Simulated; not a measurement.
Redistribution: CH8O2Si2 + SiH2(OH)(SiH3) → Si3H8O2 + SiH2(CH3)(OH)

Species: CH8O2Si2 `C[SiH](O)O[SiH3]`, singlet; SiH2(OH)(SiH3), singlet; Si3H8O2 `O[SiH]([SiH3])O[SiH3]`, singlet; SiH2(CH3)(OH), singlet. The partners trade CH3 for SiH3; both sit on Si, so the bond types are kept.

Shapes, held fixed at every level: PBE0-D4/def2-TZVP. Flexible molecules stand in one conformer, not always the lowest. Programs: an electronic-structure code. Electronic energies: no zero-point or thermal term.

(1) Estimate ΔE of this reaction.

## Answers

(1) The highest level, CCSD(T)/CBS estimate, gives ΔE = +11.1 kJ/mol; the levels span +10.3 to +12.1. The column of differences is taken from that level and isn't an error. No measured value is set beside it here. The CBS estimate extrapolates MP2 from def2-TZVPP and def2-QZVPP and adds CCSD(T) − MP2 in the triple-zeta set, cores frozen.

| level | kind | ΔE (kJ/mol) | less CCSD(T)/CBS estimate |
| --- | --- | --- | --- |
| PBE-D4/def2-TZVPP | GGA | +10.3 | -0.8 |
| r2SCAN-D4/def2-TZVPP | meta-GGA | +12.1 | +1.0 |
| B3LYP-D4/def2-TZVPP | global hybrid | +10.6 | -0.5 |
| PBE0-D4/def2-TZVPP | global hybrid | +11.4 | +0.3 |
| wB97X-V/def2-TZVPP | range-separated hybrid | +11.4 | +0.3 |
| CCSD(T)/def2-TZVPP | coupled cluster or CI | +11.7 | +0.6 |
| CCSD(T)/CBS estimate | coupled cluster or CI | +11.1 | 0.0 |

Timing: 27 of the runs behind this (inputs of 9 to 13 atoms) took 1.9 s to 2.1 min of wall time each (median 6.5 s), on 2 threads of AMD EPYC 7R13 (where recorded), plus one NVIDIA H100 GPU for 9 of the runs. Some hosts and some GPUs were shared, and the program was a development build.
